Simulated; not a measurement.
Reactions of AlH6NSiTe, SMILES `N[SiH2][AlH][TeH]`.

Computed with an electronic-structure code on PBE0-D4/def2-TZVP structures; ΔE is electronic, products minus reactants. CCSD(T)/CBS adds triple-zeta CCSD(T) − MP2 to the extrapolated MP2 energy (def2 sets, frozen cores). This one scheme is used for every species. Functionals use def2-TZVPP. B3LYP here is the variant with VWN-RPA as its local correlation; programs differ in this. def2 core potentials past Kr. For Ge, Se, Te outer-core shells are correlated without core-valence functions, which leaves a few kJ/mol of doubt a bond. Scalar relativity is left out up to krypton. One conformer a species, not always the lowest. Close contacts that the SMILES don't draw, and that count in the energies: S···Al 2.50 Å in `N[SiH2][AlH][SiH2]S`.

```tsv
reaction	B3LYP-D4 (kcal/mol)	ωB97M-V (kcal/mol)
`N[SiH2][AlH][TeH]` + H₂Se → `N[SiH2][AlH][SeH]` + H₂Te	-1.3	-1.6
`N[SiH2][AlH][TeH]` + CH₄ → `[CH3][AlH][TeH]` + `N[SiH3]`	0.4	-2.3
`N[SiH2][AlH][TeH]` + `[CH3][GeH3]` → `[CH3][GeH2][TeH]` + `N[SiH2][AlH2]`	13.2	13.3
`N[SiH2][AlH][TeH]` + `C1[O][AlH][SiH2]1` → `[TeH]C1[O][AlH][SiH2]1` + `N[SiH2][AlH2]`	35.4	36.3
`N[SiH2][AlH][TeH]` + `[SiH3]S` → `N[SiH2][AlH][SiH2]S` + H₂Te	23.3	22.5
`N[SiH2][AlH][TeH]` + `FC[SiH3]` → `FC([SiH3])[TeH]` + `N[SiH2][AlH2]`	37.5	37.7
`N[SiH2][AlH][TeH]` + `C=CC` → `C=C(C)[TeH]` + `N[SiH2][AlH2]`	37.3	37.6
`N[SiH2][AlH][TeH]` + `C[SiH3]` → `C[SiH2][TeH]` + `N[SiH2][AlH2]`	15.5	15.0
`N[SiH2][AlH][TeH]` + H₂ → `N[SiH2][AlH2]` + H₂Te	25.1	24.4
`N[SiH2][AlH][TeH]` + `C[SiH3]` → `[SiH3][CH2][AlH][TeH]` + `N[SiH3]`	-3.9	-6.3
```

Q: Give the CCSD(T)/CBS values in the same order. (Estimate.)

A: Computed: -0.6, -0.4, 14.2, 35.7, 24.7, 38.0, 37.7, 15.8, 27.0, -5.1 kcal/mol.

Largest T1 diagnostic: 0.016, for `C1[O][AlH][SiH2]1`.

Wall times of runs on species here (2 to 13 atoms): PBE0-D4/def2-TZVPP single point (22 runs), 0.05 to 4.9 s each; B97M-V/def2-TZVPP single point (17 runs), 0.15 to 11 s each; PBE0-D4/def2-TZVP relaxation (22 runs), 0.15 s to 1.8 min each; PBE0-D4/def2-TZVP vibrational analysis (17 runs), 0.15 s to 3.9 min each. They ran on 2 to 4 threads of various AMD EPYC, Arm Neoverse and Intel Xeon processors (where recorded). Some hosts were shared, so the times are rough. The program was a development build.
